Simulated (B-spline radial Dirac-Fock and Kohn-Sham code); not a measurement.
# Cross section and asymmetry of the 6s subshell of No²⁺

System: the No²⁺ ion, configuration [Rn] 5f14. The computed 6s threshold is 88.08 eV; without correlation, outer thresholds are uncertain by 1 to 2 eV.

Input of the calculation (task.json; shells as n, l, electrons):

```json
{"items": [{
  "Z": 102,
  "q": 2,
  "cfg": [[1, 0, 2], [2, 0, 2], [2, 1, 6], [3, 0, 2], [3, 1, 6], [3, 2, 10], [4, 0, 2], [4, 1, 6], [4, 2, 10], [4, 3, 14], [5, 0, 2], [5, 1, 6], [5, 2, 10], [5, 3, 14], [6, 0, 2], [6, 1, 6]],
  "A": 259,
  "rrms": 5.8989,
  "do": ["binding", "quiet", "photo", "scan"],
  "hv": [21.22, 85.3, 147.0, 200, 800, 2984.4, 8047.8, 15000, 16000.0, 16100.0, 17479.3, 21300.0, 27200.0, 27300.0, 36500.0, 59318.2]
}]}
```

Launch: `python xray_run.py task.json out`

Model: independent-particle photoionisation in a Dirac-Hartree-Slater potential with a Latter tail, all multipoles, thresholds from Dirac-Fock ΔSCF. Program: a radial finite-basis atomic code. Interchannel coupling and autoionising resonances are not included, so magnitudes near threshold are approximate.

```
kinetic energy (eV)  σ (Mb)      β
                1.5   0.244  -0.21
                2.3   0.238  -0.22
                3.7   0.230  -0.25
                5.7   0.218  -0.28
                9.0   0.201  -0.34
               14.0   0.178  -0.42
               21.9   0.148  -0.53
               34.2   0.114  -0.65
               53.5  0.0807  -0.77
               83.7  0.0534  -0.76
              130.9  0.0351  -0.53
              204.6  0.0233  -0.13
              319.9  0.0152   0.29
```

The cross section shows no minimum in this range. It is largest at the lowest energy, 0.244 Mb. β ranges from -0.79 (at 66.9 eV) to 0.50.
